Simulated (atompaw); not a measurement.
## Np PAW (atompaw): all-electron and pseudo phase curves

| Item | Value |
| --- | --- |
| Element | neptunium |
| Generator | atompaw 4.2.0.5 |
| Type | PAW |
| Functional | PBE |
| Relativity | scalar-relativistic |
| Frozen core | [Xe] 4f14 5d10 6s2 |
| Valence charge | 13 |
| Reference configuration | 5f4 6p6 6d1 7s2 7p0 |
| Partial waves | 7s (bound): rc 3.00 bohr; 7s channel at 0.65 Ry: rc 2.90 bohr; 6p (bound): rc 2.25 bohr; 7p (bound, empty): rc 3.00 bohr; 6d (bound): rc 3.00 bohr; 6d channel at 0.45 Ry: rc 3.00 bohr; 5f (bound): rc 1.25 bohr; 5f channel at 2.75 Ry: rc 3.00 bohr |
| Local potential | troulliermartins scheme with l = 4 at 0 Ry, radius 3.00 bohr |
| Core correction | smooth core density matched at 2.95 bohr |
| Augmentation charge | sinc compensation charge, radius 2.50 bohr; PAW radius 3.00 bohr; waves and projectors: custom rrkj gramschmidtortho |

The phase is arctan(r·u′/u) with u = r·R(r), unwrapped; energies in Ry, scanned from -4 to 5 Ry. A pole is an energy at which the radial function vanishes at the test radius. The pseudo phase is shifted by a multiple of π to meet the all-electron one at the reference energy, and phase errors are pseudo minus all-electron; the curves can meet again beyond the range given. Levels narrower than the energy grid can be missing from the lists of poles.

```
channel  radius (bohr)  reference energy (Ry)  poles, all-electron  poles, pseudo  unbroken range about the reference energy with phases within 0.05 rad  phase error 1 Ry above the reference energy (rad)
      s           3.02                  -0.32          -3.62, 2.35    -3.24, 2.29                                                            -3.2 to 3.4                                             +0.000
      p           3.02                  -0.08          -1.55, 4.14    -1.55, 3.51                                                              below 3.6                                             -0.011
      d           3.02                  -0.17                 0.83           0.83                                                              below 2.8                                             -0.000
      f           3.02                  -0.31          -0.22, 3.85    -0.22, 3.81                                                              below 1.5                                             -0.012
```

Note: ghost state, extra bound levels that the all-electron valence spectrum of the same l lacks: s at -44.5 eV. A true bound ghost makes a file unfit for plane-wave use.

Phases in the s channel:

```json
{"E (Ry)": "-4.00", "all-electron": "1.327", "pseudo": "1.378"}
{"E (Ry)": "-3.76", "all-electron": "1.000", "pseudo": "1.365"}
{"E (Ry)": "-3.52", "all-electron": "-1.677", "pseudo": "1.337"}
{"E (Ry)": "-3.28", "all-electron": "-1.736", "pseudo": "-0.987"}
{"E (Ry)": "-3.04", "all-electron": "-1.760", "pseudo": "-1.749"}
{"E (Ry)": "-2.80", "all-electron": "-1.779", "pseudo": "-1.778"}
{"E (Ry)": "-2.56", "all-electron": "-1.796", "pseudo": "-1.798"}
{"E (Ry)": "-2.32", "all-electron": "-1.815", "pseudo": "-1.817"}
{"E (Ry)": "-2.08", "all-electron": "-1.837", "pseudo": "-1.839"}
{"E (Ry)": "-1.84", "all-electron": "-1.863", "pseudo": "-1.864"}
{"E (Ry)": "-1.60", "all-electron": "-1.895", "pseudo": "-1.896"}
{"E (Ry)": "-1.36", "all-electron": "-1.937", "pseudo": "-1.938"}
{"E (Ry)": "-1.12", "all-electron": "-1.995", "pseudo": "-1.996"}
{"E (Ry)": "-0.88", "all-electron": "-2.080", "pseudo": "-2.080"}
{"E (Ry)": "-0.64", "all-electron": "-2.216", "pseudo": "-2.216"}
{"E (Ry)": "-0.40", "all-electron": "-2.456", "pseudo": "-2.456"}
{"E (Ry)": "-0.16", "all-electron": "-2.903", "pseudo": "-2.904"}
{"E (Ry)": "0.08", "all-electron": "-3.537", "pseudo": "-3.537"}
{"E (Ry)": "0.32", "all-electron": "-4.014", "pseudo": "-4.014"}
{"E (Ry)": "0.56", "all-electron": "-4.272", "pseudo": "-4.272"}
{"E (Ry)": "0.80", "all-electron": "-4.417", "pseudo": "-4.417"}
{"E (Ry)": "1.04", "all-electron": "-4.507", "pseudo": "-4.508"}
{"E (Ry)": "1.28", "all-electron": "-4.569", "pseudo": "-4.569"}
{"E (Ry)": "1.52", "all-electron": "-4.614", "pseudo": "-4.615"}
{"E (Ry)": "1.76", "all-electron": "-4.649", "pseudo": "-4.651"}
{"E (Ry)": "2.00", "all-electron": "-4.678", "pseudo": "-4.681"}
{"E (Ry)": "2.24", "all-electron": "-4.703", "pseudo": "-4.707"}
{"E (Ry)": "2.48", "all-electron": "-4.724", "pseudo": "-4.732"}
{"E (Ry)": "2.72", "all-electron": "-4.744", "pseudo": "-4.756"}
{"E (Ry)": "2.96", "all-electron": "-4.763", "pseudo": "-4.783"}
{"E (Ry)": "3.20", "all-electron": "-4.782", "pseudo": "-4.814"}
{"E (Ry)": "3.44", "all-electron": "-4.801", "pseudo": "-4.857"}
{"E (Ry)": "3.68", "all-electron": "-4.822", "pseudo": "-4.928"}
{"E (Ry)": "3.92", "all-electron": "-4.844", "pseudo": "-5.105"}
{"E (Ry)": "4.16", "all-electron": "-4.870", "pseudo": "-6.134"}
{"E (Ry)": "4.40", "all-electron": "-4.901", "pseudo": "-7.490"}
{"E (Ry)": "4.64", "all-electron": "-4.941", "pseudo": "-7.706"}
{"E (Ry)": "4.88", "all-electron": "-4.993", "pseudo": "-7.785"}
```

The phases are scanned on a grid, which can step over a narrow ghost, so a range of agreement may be shorter than given.

Time and hardware: the atompaw run behind this took 14 s of wall time on one thread (processor not recorded).
